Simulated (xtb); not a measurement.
HKO (SMILES [OH][K]), singlet, at a GFN2-xTB geometry (such geometries of metal compounds can be far from the true shape), atoms displaced at random by about 0.1 Å a coordinate.

Here is a job for xtb.
```
$ xtb mol.xyz --gfn 1 --opt --json

# file mol.xyz
3

K     -0.60307968    -0.45536263    -0.33034948
O      1.05513320     0.40460953     0.80452958
H      1.55729211     1.18344042     1.35790588
```

Task: What does this run give for the total energy at the end of the optimisation, HOMO-LUMO gap?

Result: 
| Property | Value |
|---|---|
| total energy at the end of the optimisation | -5.5448 Eh |
| HOMO-LUMO gap | 3.89 eV |
